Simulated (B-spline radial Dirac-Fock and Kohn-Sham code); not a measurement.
# Magnetic form factor of the 3d shell of Ac⁷⁰⁺

System: actinium as Ac⁷⁰⁺, 1s2 2s2 2p6 3s2 3p6 3d1.

The computed values come from a B-spline atomic structure program: Dirac-Fock orbitals of the configuration average with a finite nucleus. ⟨j_K⟩ is the integral of the 3d radial density with the spherical Bessel function j_K(4πsr), s = sin θ/λ.

| s (Å⁻¹) | ⟨j0⟩ | ⟨j2⟩ | ⟨j4⟩ |
| --- | --- | --- | --- |
| 0 | 1.0000 | 0.0000 | 0.0000 |
| 0.09 | 0.9988 | 0.0005 | 0.0000 |
| 0.11 | 0.9982 | 0.0007 | 0.0000 |
| 0.13 | 0.9975 | 0.0010 | 0.0000 |
| 0.15 | 0.9967 | 0.0013 | 0.0000 |
| 0.19 | 0.9947 | 0.0021 | 0.0000 |
| 0.22 | 0.9929 | 0.0028 | 0.0000 |
| 0.27 | 0.9893 | 0.0043 | 0.0000 |
| 0.33 | 0.9840 | 0.0064 | 0.0000 |
| 0.4 | 0.9766 | 0.0093 | 0.0000 |
| 0.48 | 0.9665 | 0.0133 | 0.0001 |
| 0.58 | 0.9515 | 0.0192 | 0.0002 |
| 0.7 | 0.9301 | 0.0275 | 0.0003 |
| 0.84 | 0.9009 | 0.0388 | 0.0006 |
| 1.02 | 0.8573 | 0.0552 | 0.0014 |
| 1.23 | 0.7994 | 0.0765 | 0.0027 |
| 1.48 | 0.7229 | 0.1033 | 0.0054 |

Radial moments of the shell: ⟨r²⟩ = 0.02006, ⟨r⁴⟩ = 0.0006685, ⟨r⁶⟩ = 3.336e-05 in powers of bohr.
